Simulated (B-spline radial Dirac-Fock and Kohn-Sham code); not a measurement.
Form factor and incoherent scattering function of Tm⁷⁺

System: the Tm⁷⁺ ion, [Kr] 4d10 4f11 5s2 5p3.

Input file task.json (cfg lists n, l and occupation; rrms is the nuclear radius in fm):

```json
{"items": [{
  "Z": 69,
  "q": 7,
  "cfg": [[1, 0, 2], [2, 0, 2], [2, 1, 6], [3, 0, 2], [3, 1, 6], [3, 2, 10], [4, 0, 2], [4, 1, 6], [4, 2, 10], [4, 3, 11], [5, 0, 2], [5, 1, 3]],
  "A": 169,
  "rrms": 5.2256,
  "do": ["scatter"],
  "s": [0.0, 0.05, 0.06, 0.08, 0.1, 0.13, 0.16, 0.21, 0.26, 0.34, 0.43, 0.55, 0.7, 0.89, 1.13, 1.44, 1.84, 2.34, 2.98, 3.8, 4.85, 6.17, 7.87],
  "pz": [0, 0.1, 0.14, 0.21, 0.3, 0.44, 0.63, 0.91, 1.3, 1.9, 2.8, 4.0, 5.8, 8.4, 12.0, 17.0, 25.0, 37.0, 53.0, 76.0, 110.0],
  "hv_scatter": [2000, 8047.8, 10000, 17479.3, 50000, 100000, 500000, 1000000]
}]}
```

Command: `python xray_run.py task.json out`

Method: Dirac-Fock orbitals of the configuration average with a finite nucleus. Computed with a radial atomic solver. f₀ is the Fourier transform of the spherical electron density, S the Waller-Hartree incoherent function, and s = sin θ/λ.

```csv
s (Å⁻¹),f₀,S
0,62.000,0.000
0.05,61.600,0.414
0.06,61.426,0.592
0.08,60.989,1.032
0.1,60.439,1.575
0.13,59.417,2.546
0.16,58.190,3.656
0.21,55.784,5.673
0.26,53.075,7.733
0.34,48.492,10.853
0.43,43.468,13.991
0.55,37.512,17.685
0.7,31.424,21.784
0.89,25.581,26.333
1.13,20.599,31.262
1.44,16.847,36.626
1.84,13.876,41.811
2.34,10.775,46.084
2.98,7.657,49.719
3.8,5.556,52.906
4.85,4.410,55.622
6.17,3.364,57.771
7.87,2.281,59.318
```

f₀ starts at the number of electrons, 62, and has fallen to half at s ≈ 0.71 Å⁻¹. The sum of ⟨r²⟩ over the electrons is 21.87 bohr².
